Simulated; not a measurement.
Basis sets compared for Ti(1,3-C5H3Me2)Cl3 (C7H9Cl3Ti). Total charge 0; singlet. Geometry r2SCAN-D4/def2-SVP. The program on 6 threads of Intel Xeon 6975P-C on a shared host; times are rough, and most runs start from earlier orbitals.

```
atom   x (Å)   y (Å)   z (Å)
 Ti1  -0.534   0.788   1.136
  C2  -1.862   0.322  -1.910
  C3  -0.595   0.172  -1.133
  C4  -0.191  -0.970  -0.385
  C5   1.056  -0.703   0.248
  C6   1.806  -1.623   1.154
  C7   1.435   0.620  -0.130
  C8   0.428   1.154  -0.972
  H9  -2.157   1.378  -1.984
 H10  -1.735  -0.073  -2.932
 H11  -2.685  -0.235  -1.437
 H12  -0.775  -1.884  -0.266
 H13   2.472  -2.281   0.568
 H14   2.424  -1.058   1.867
 H15   1.119  -2.265   1.725
 H16   2.318   1.149   0.229
 H17   0.400   2.165  -1.377
Cl18  -1.692   2.646   0.742
Cl19   0.799   1.302   2.840
Cl20  -2.029  -0.604   2.016
```

The 6-31G sets use Cartesian d functions. B3LYP takes the VWN-RPA correlation.

Binding counts from free atoms (Ti triplet, C triplet, H doublet, Cl doublet) in the same basis, without a counterpoise term.

| level | functions | energy (Eh) | HOMO (eV) | LUMO (eV) | binding per atom (eV) | wall time |
| --- | --- | --- | --- | --- | --- | --- |
| HF/STO-3G | 89 | -2471.0170 | -8.51 | 5.04 | 4.41 | 0.45 s |
| HF/6-31G | 149 | -2497.1540 | -10.08 | 0.90 | 3.09 | 1.7 s |
| PBE-D4/def2-SVP | 228 | -2500.6365 | -6.28 | -3.50 | 4.77 | 2 s |
| B3LYP-D4/6-31G | 149 | -2502.3572 | -7.35 | -3.09 | 4.43 | 2.1 s |
| PBE0-D4/def2-SVP | 228 | -2500.7906 | -7.45 | -2.73 | 4.65 | 3.5 s |

Problem. Estimate the rows for PBE-D4/def2-TZVP, B3LYP-D4/def2-TZVP, PBE0-D4/def2-TZVP (with forces).

Solution. 
```json
{"level": "PBE-D4/def2-TZVP", "functions": "427", "energy (Eh)": "-2501.5110", "HOMO (eV)": "-6.37", "LUMO (eV)": "-3.61", "binding per atom (eV)": "–", "wall time": "4.3 s"}
{"level": "B3LYP-D4/def2-TZVP", "functions": "427", "energy (Eh)": "-2502.7172", "HOMO (eV)": "-7.24", "LUMO (eV)": "-2.95", "binding per atom (eV)": "4.51", "wall time": "11 s"}
{"level": "PBE0-D4/def2-TZVP (with forces)", "functions": "427", "energy (Eh)": "-2501.6561", "HOMO (eV)": "-7.46", "LUMO (eV)": "-2.72", "binding per atom (eV)": "4.59", "wall time": "17 s"}
```
